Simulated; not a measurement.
Xe+, configuration [Kr] 4d10 5s2 5p5.

Calculated with a radial shooting solver on a logarithmic mesh with Libxc functionals: scalar-relativistic Kohn-Sham, RPBE, spin-polarised, spherical densities, point nucleus; open shells are filled with parallel spins first (spin-orbit coupling, left out, can overturn this in heavy ions).

Energy parts (hartree):
part                        energy
total                  -7447.20001
kinetic                 7831.87455
electron-nucleus      -18005.71723
Hartree                 2913.27073
exchange-correlation    -186.62806

Orbitals (lengths in bohr, moments of r in powers of bohr; <r^-3> diverges for s and p1/2):
orbital  occ.  eigenvalue (hartree)  <r^-3>
1s up       1             -1263.638       -
1s down     1             -1263.636       -
2s up       1             -196.9752       -
2s down     1             -196.9745       -
2p up       3             -176.7572    6169
2p down     3             -176.7560    6169
3s up       1             -40.58686       -
3s down     1             -40.58566       -
3p up       3             -34.05900    1191
3p down     3             -34.05761    1191
3d up       5             -24.38942   164.0
3d down     5             -24.38808   164.0
4s up       1              -7.62880       -
4s down     1              -7.62610       -
4p up       3              -5.56250   237.6
4p down     3              -5.55982   237.6
4d up       5              -2.55170   25.26
4d down     5              -2.54760   25.31
5s up       1              -1.07894       -
5s down     1              -1.05202       -
5p up       3              -0.63641   26.54
5p down     2              -0.60898   26.45
5d up       0              -0.16234  0.9946

The highest occupied level is 5p down at -16.571 eV. The density falls to 0.001 e/bohr^3 at r = 4.12 bohr. Spin moment in Bohr magnetons: 1. Summed over all electrons, <r^2> = 50.79 bohr^2, which gives a Langevin (diamagnetic) susceptibility term of -40.2 x 10^-6 cm^3/mol. For comparison, the ionisation energy in NIST's Atomic Spectra Database is 20.975 eV (semi-empirical). In exact Kohn-Sham theory the highest level is minus the ionisation energy, but local and semilocal functionals leave it too shallow, through self-interaction and a potential that decays too fast; potentials with the right tail come closer.

The calculation behind this took 0.22 s of wall time on one thread (processor not recorded).
